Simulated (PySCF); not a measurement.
Here is a job for PySCF on the radical CH3CH2SCH2, with one C–H bond of the radical CH2 group (C1–H6) stretched to 1.4 times its relaxed length.
```python
from pyscf import gto, scf, mcscf, mrpt
import numpy

mol = gto.M(
    atom='''
C     1.571422   -0.415496    0.470351
S     0.564492    0.055053   -0.817240
C    -0.879038    0.703447    0.103846
C    -1.626388   -0.405894    0.818244
H     2.468358   -0.931493    0.194090
H     1.542438    0.390995    1.737913
H    -0.506567    1.450216    0.805063
H    -1.505246    1.189936   -0.642581
H    -0.965056   -0.918793    1.513580
H    -2.465875    0.008256    1.373188
H    -2.004185   -1.131875    0.102106
''',
    basis='sto-3g',
    charge=0,
    spin=1,
    verbose=3,
)

mf = scf.ROHF(mol)
mf.kernel()
mc = mcscf.CASCI(mf, 5, 7)
mc.fix_spin_(ss=0.75)
mc.kernel()
occ = numpy.linalg.eigvalsh(mc.fcisolver.make_rdm1(mc.ci, mc.ncas, mc.nelecas))[::-1]
ss = mc.fcisolver.spin_square(mc.ci, mc.ncas, mc.nelecas)[0]
print('natural occupations', occ.round(4), ' <S^2>', round(ss, 4))
e2 = mrpt.NEVPT(mc).kernel()
print('E(NEVPT2) = %.10f' % (mc.e_tot + e2))
```

Estimate the SCF-reference Mulliken (on the basis functions themselves) charges in atom order that CASCI(7,5)+NEVPT2/STO-3G (PySCF) returns for this input.

C1 -0.19, S2 0.17, C3 -0.17, C4 -0.18, H5 0.06, H6 -0.01, H7 0.06, H8 0.07, H9 0.07, H10 0.06, H11 0.06

Predict the nuclear repulsion energy, which depends on the geometry alone.

162.6089 Eh

The charges belong to the state on which the SCF converged, which isn't shown to be the lowest.
